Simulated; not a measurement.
Program: an electronic-structure code. Geometries: PBE0-D4/def2-TZVP. ΔE: electronic, gas phase. CBS: MP2 limit from def2 TZ/QZ plus the TZ coupled-cluster correction, frozen cores. This one scheme is used for every species. Functionals use def2-TZVPP. HSE06 is defined as in plane-wave codes. For Br outer-core shells are correlated without core-valence functions, which leaves a few kJ/mol of doubt a bond. Scalar relativity is left out up to krypton. Each species was taken in one conformer, which may not be the lowest.

Consider the substitution at a C–C bond: `N=C(Br)CO` + HCl → `N=C(Cl)Br` + CH₃OH.

CCSD(T)/CBS gives +67.9 kJ/mol.

Question: Another level gave +67.6 kJ/mol. Which?
A. HSE06/def2-TZVPP
B. BLYP/def2-TZVPP
C. PBE/def2-TZVPP
D. MP2/def2-TZVPP

Answer: D. MP2/def2-TZVPP 67.6, PBE 56.4, HSE06 63.1, BLYP 50.5 kJ/mol.

Largest T1 diagnostic among the species: 0.011.

From PBE to PBE0 (25 % exact exchange), in def2-TZVPP and without D4, ΔE moves by +6.9 kJ/mol. At CCSD(T), def2-SVP lies +5.1 kJ/mol from the extrapolated value and def2-TZVPP +1.6 kJ/mol.

CCSD(T)/CBS has its own doubt, a few kJ/mol and more with outer-core shells, so smaller differences from it don't rank the levels.

Wall times of runs on species here (2 to 9 atoms): CCSD(T)/def2-SVP single point (4 runs), 0.1 to 10 s each; PBE0-D4/def2-TZVP vibrational analysis (4 runs), 1.5 s to 2.5 min each. They ran on 2 to 4 threads of Arm Neoverse V1 (where recorded). Some hosts were shared with other jobs. The program was a development build.
